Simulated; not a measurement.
**Match the barriers**

Saddle point of CH6O3Si, singlet (CH₆O₃Si ([CH3][O][SiH]([OH])[OH]) → SiH₂O₂ ([OH][Si][OH]) + CH₄O ([CH3][OH]); bonds formed: O2–H4; bonds broken: Si1–O2, Si1–H4), PBE0-D4/def2-TZVP structure:

```xyz
11
angstrom
Si -0.6132 -0.3279 1.1066
O 0.8976 -0.3589 0.0356
C 1.2418 0.6238 -0.9412
H 1.0127 -0.1341 1.2681
O -1.4767 0.9554 0.5431
O -1.5399 -1.6125 0.6310
H 0.7607 0.3601 -1.8842
H 0.9004 1.6160 -0.6362
H 2.3238 0.6234 -1.0759
H -2.2492 0.7310 0.0162
H -1.2580 -2.4763 0.9370
```

Basis: def2-TZVPP, with def2-QZVPP for the basis limit; cores frozen in the correlated methods. Extrapolation: Hartree–Fock as exp(−7.88 √X), correlation as X^−2.97. Four methods, as single points on the PBE0-D4 structures, gave these electronic barriers from the start structure: 2.826, 3.274, 3.769, 4.384 eV.

(1) The methods were, in alphabetical order, BHLYP-D4, HF, r2SCAN-D4, SPW92. Which gave which? (Judge from chemistry; the calculation decides.)

T1 diagnostic: at most 0.015.

## Answers

(1) By the calculation: SPW92 2.826; r2SCAN-D4 3.274; BHLYP-D4 3.769; HF 4.384 eV. For comparison, CCSD(T) at an estimated basis limit (MP2 extrapolated from triple and quadruple zeta, plus CCSD(T) − MP2 in triple zeta) gives 3.491 eV.

Losses and insertions of silylenes and their heavier kin drive the gas-phase chemistry of silicon and germanium vapour deposition.

Labels in which every atom is bracketed show which atoms are joined, not bond orders.

For scale, one of the runs: CCSD(T)/def2-TZVPP, 250 basis functions, launched by `dft run in.yaml --threads 8 --pin off --events-out ev --progress --plain --max-ram 19148MiB`. Time: 21 s of wall clock on 8 CPU threads of an Intel Xeon 6975P-C; the host was shared. Peak host memory: 6.3 GiB.
